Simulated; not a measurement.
The numbers below are computed, except where a source is named.
All-electron atom: Fl in [Rn] 5f14 6d10 7s2 7p2 (a chosen configuration; the ground configuration is not known).

Code: a radial shooting solver on a logarithmic mesh with Libxc functionals. Model: Dirac Kohn-Sham, BLYP, spin-unpolarised, spherical densities, point nucleus; open shells fill j = l - 1/2 first.

Energy parts (eV):
| part | energy |
|---|---|
| total | -1359580.38 |
| kinetic | 2048376.30 |
| electron-nucleus | -3867977.25 |
| Hartree | 480052.03 |
| exchange-correlation | -20031.46 |

Orbitals (lengths in bohr, moments of r in powers of bohr; r(max) is where P^2 peaks):
orbital,occ.,eigenvalue (eV),<r>,<r^2>,r(max),<r^4>
1s1/2,2,-202988.4,0.009360,0.0001293,0.004909,5.371e-08
2s1/2,2,-41640.57,0.03848,0.001835,0.03308,6.358e-06
2p1/2,2,-40316.75,0.02982,0.001181,0.02135,3.331e-06
2p3/2,4,-28206.68,0.04370,0.002336,0.03385,0.00001082
3s1/2,2,-11190.44,0.1026,0.01225,0.09591,0.0002323
3p1/2,2,-10613.26,0.09505,0.01073,0.08735,0.0001888
3p3/2,4,-7672.778,0.1198,0.01675,0.1115,0.0004406
3d3/2,4,-6886.491,0.1020,0.01223,0.08413,0.0002638
3d5/2,6,-6400.986,0.1086,0.01373,0.08991,0.0003248
4s1/2,2,-3222.830,0.2206,0.05522,0.2129,0.004369
4p1/2,2,-2952.689,0.2167,0.05375,0.2078,0.004239
4p3/2,4,-2109.950,0.2616,0.07785,0.2518,0.008751
4d3/2,4,-1726.060,0.2528,0.07363,0.2378,0.008227
4d5/2,6,-1594.141,0.2644,0.08035,0.2489,0.009741
4f5/2,6,-1090.989,0.2435,0.06836,0.2028,0.007852
4f7/2,8,-1051.954,0.2489,0.07128,0.2075,0.008491
5s1/2,2,-850.2856,0.4354,0.2124,0.4235,0.06256
5p1/2,2,-731.3944,0.4430,0.2209,0.4281,0.06863
5p3/2,4,-486.9275,0.5304,0.3158,0.5101,0.1400
5d3/2,4,-324.3542,0.5586,0.3535,0.5256,0.1821
5d5/2,6,-290.5655,0.5839,0.3860,0.5481,0.2174
5f5/2,6,-97.7926,0.6671,0.5159,0.5843,0.4364
5f7/2,8,-90.4322,0.6830,0.5408,0.5964,0.4812
6s1/2,2,-160.2180,0.8807,0.8638,0.8332,1.041
6p1/2,2,-117.0386,0.9386,0.9850,0.8743,1.381
6p3/2,4,-63.9381,1.168,1.528,1.067,3.385
6d3/2,4,-16.7445,1.499,2.589,1.258,11.26
6d5/2,6,-12.4931,1.622,3.050,1.336,16.20
7s1/2,2,-13.3282,2.202,5.484,1.893,46.86
7p1/2,2,-4.8464,2.842,9.402,2.255,156.6
7p3/2,0,-1.4082,4.478,23.99,3.337,1138

The highest occupied level is 7p1/2 at -4.846 eV. Summed over all electrons, <r^2> = 84.06 bohr^2, which gives a Langevin (diamagnetic) susceptibility term of -66.6 x 10^-6 cm^3/mol.

Cost: the calculation behind this needed 0.33 s (wall time) on one thread (processor not recorded).
